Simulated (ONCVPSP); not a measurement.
Pseudopotential generation for Zn: ONCV, PBE, scalar-relativistic.

| Property | Result |
| --- | --- |
| Element | Zn (Z = 30) |
| Generator | ONCVPSP 4.0.1 |
| Type | optimised norm-conserving Vanderbilt (ONCV) |
| Functional | PBE |
| Relativity | scalar-relativistic |
| Frozen core | [Ar] |
| Valence charge | 12 |
| Reference configuration | 3d10 4s1.75 4p0.25 |
| Partial waves | 4s: rc 1.95 bohr, ncon 4, nbas 7, qcut 4 1/bohr, 2 projectors, debl 2.3 Ha; 4p: rc 2.05 bohr, ncon 3, nbas 7, qcut 4.3 1/bohr, 1 projector; 3d: rc 0.85 bohr, ncon 4, nbas 9, qcut 15.7 1/bohr, 2 projectors, debl 2.3 Ha; f scattering state at 0.41 Ha: rc 2.20 bohr, ncon 4, nbas 8, qcut 4.8 1/bohr, 2 projectors, debl 3 Ha |
| Local potential | polynomial inside 0.85 bohr (lpopt 5, dvloc0 0 Ha) |
| Core correction | Teter function, fcfact 4, rcfact 1.35 |

**Question.** Estimate the cutoffs (Ha) at which the residual kinetic energy of the hardest occupied pseudo-wave falls to 1 and 0.1 mHa per electron.

**Answer.** 110 Ha and 144 Ha.

**Question.** What does a ghost test show?

**Answer.** Ghosts flagged at negative energy: s at -123.6 eV, p at -10.9 eV, f at -84.6 eV; no localised positive-energy state flagged. A true bound ghost makes a file unfit for plane-wave use.

**Question.** Which valence shell sets the plane-wave cutoff?

**Answer.** 3d: 110 Ha for 1 mHa per electron, against 6 Ha for 4s.

Its largest configuration-test error is -0.5 meV (3d10 4s1.5 4p0). 2 of 4 tests not solved or not reliable.

The ONCVPSP run behind this took 3.3 s of wall time on one thread (processor not recorded).
